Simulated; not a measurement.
Charge is removed step by step from the 6p level of Bi, starting from [Hg] 6p3. Code: a radial shooting solver on a logarithmic mesh with Libxc functionals. Model: scalar-relativistic Kohn-Sham, PBE, spin-unpolarised, spherical densities, finite nucleus; Fermi nuclear charge, rms radius 5.5211 fm. At the starting occupation the eigenvalue is -4.573 eV. Estimate the energy to remove one whole electron from this level, the eigenvalue at the end, and how far E(n) bends from a straight line.

Answer. Delta-SCF 7.915 eV; final eigenvalue -11.442 eV; the deviation from the straight line is -0.859 eV at 0.5 electron removed, the largest on the grid computed. Slater's transition state (half an electron removed) gives 7.875 eV. Integrating minus the eigenvalue over the occupation (Janak's theorem) gives 7.919 eV. In this scalar-relativistic scheme the density is built from large components alone, so the theorem holds only approximately. The mean slope of the eigenvalue, de/dn, is 6.87 eV per electron. Ionisation energy of Bi in the NIST Atomic Spectra Database: 7.286 eV (measured).

Beside tabulated values, note that spin-unpolarised runs miss the spin-polarisation part of the exchange energy of open shells, and scalar-relativistic runs lack spin-orbit coupling.

Time and hardware: 11 timed runs behind this took 0.2 to 0.21 s of wall time each (median 0.21 s), on one thread (processor not recorded).
